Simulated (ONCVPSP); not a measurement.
## Cutoff test, beryllium, ONCV

- Element: Be
- Generator: ONCVPSP 4.0.1
- Type: optimised norm-conserving Vanderbilt (ONCV)
- Functional: PBE
- Relativity: scalar-relativistic
- Frozen core: [He]
- Valence charge: 2
- Reference configuration: 2s1.75 2p0.25
- Partial waves: 2s: rc 2.30 bohr, ncon 4, nbas 7, qcut 3.6 1/bohr, 1 projector; 2p: rc 4.00 bohr, ncon 4, nbas 9, qcut 4 1/bohr, 2 projectors, debl 0.9 Ha; d scattering state at 0.02 Ha: rc 3.90 bohr, ncon 4, nbas 7, qcut 2.2 1/bohr, 3 projectors, debl 2.5 Ha
- Local potential: polynomial inside 1.45 bohr (lpopt 5, dvloc0 0 Ha)
- Core correction: polynomial model core, fcfact 0.55

**Question.** For each optimised wave give the share of its norm inside rc, the residual kinetic energy above qcut (Ha) and the cutoffs (Ha) for errors of 10, 1, 0.1 and 0.01 mHa per electron.

**Answer.**

```tsv
wave	norm inside rc	residual KE	10 mHa	1 mHa	0.1 mHa	0.01 mHa
2s	0.459	8.6e-05	1.5	4.5	6.7	19.6
2p	0.743	2.0e-09	2.3	3.6	4.8	5.7
p projector 2	0.269	3.8e-07	3.7	5.0	6.2	6.9
d projector 1	0.002	6.3e-06	0.0	0.1	0.5	1.7
d projector 2	0.225	4.5e-01	14.8	18.1	26.4	42.2
d projector 3	0.190	1.6e+00	19.9	25.4	37.0	60.6
```

The occupied waves need 4.5 Ha and 6.7 Ha for 1 and 0.1 mHa. Rows with under 1 % of the norm inside rc give no meaningful cutoff. The cutoffs count occupied waves only; projector 3 of the d channel, the hardest unoccupied one, needs 25 Ha at the loose tolerance.

Run time: the ONCVPSP run behind this took 2.9 s of wall time on one thread (processor not recorded).
